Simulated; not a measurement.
Results of a calculation; reference values are marked as such.
Question: Coherent X-ray form factor from a spherical all-electron density. Level of theory: scalar-relativistic Kohn-Sham, BLYP, spin-polarised, spherical densities, point nucleus (a radial shooting solver on a logarithmic mesh with Libxc functionals).

| sin(theta)/lambda (1/angstrom) | f0 (electrons) |
|---|---|
| 0.05 | 97.807 |
| 0.1 | 94.654 |
| 0.15 | 90.364 |
| 0.2 | 85.576 |
| 0.25 | 80.682 |
| 0.3 | 75.935 |
| 0.4 | 67.418 |
| 0.5 | 60.396 |
| 0.6 | 54.635 |
| 0.8 | 45.737 |
| 1 | 39.162 |
| 1.25 | 32.914 |
| 1.5 | 27.890 |
| 2 | 20.256 |

The species is in the configuration that NIST lists as its ground one. Which atom or ion scatters so?

Answer: The fermium ion Fm+, [Rn] 5f(up 6.75, down 5.25) 7s(up 0.5, down 0.5). Extrapolating in s^2 from the first two rows gives f0(0) = 98.9, near the electron count 99; among species with that count, the fall with angle is slower the higher Z, and the table is that of Z = 100; from so few rows the species is fixed only to a neighbour or two.

Timing: the calculation behind this needed 0.51 s on one thread (processor not recorded).
